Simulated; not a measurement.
The gradient vanishes at this geometry of H7Si3.

```xyz
10

Si     2.0558     0.5997     0.0998
Si     0.2532    -0.8060    -0.3291
Si    -1.7220     0.1726     0.4593
H      3.3884     0.0720    -0.3037
H      1.8815     1.9858    -0.4146
H      0.1127    -1.1018    -1.7857
H      0.4907    -2.0966     0.3759
H     -2.8908    -0.7034     0.1771
H     -1.9388     1.4850    -0.2065
H     -1.6308     0.3929     1.9273
```
Charge 0, spin multiplicity 2.

Q: A frequency calculation with PBE0/def2-TZVP, unrestricted as run follows. What does it show?

A: Minimum. Harmonic wavenumbers (cm⁻¹): 80, 91, 107, 324, 390, 414, 427, 465, 546, 573, 681, 709, 873, 902, 926, 938, 941, 2182, 2199, 2208, 2216, 2224, 2227, 2229. At this point <S²> = 0.75.
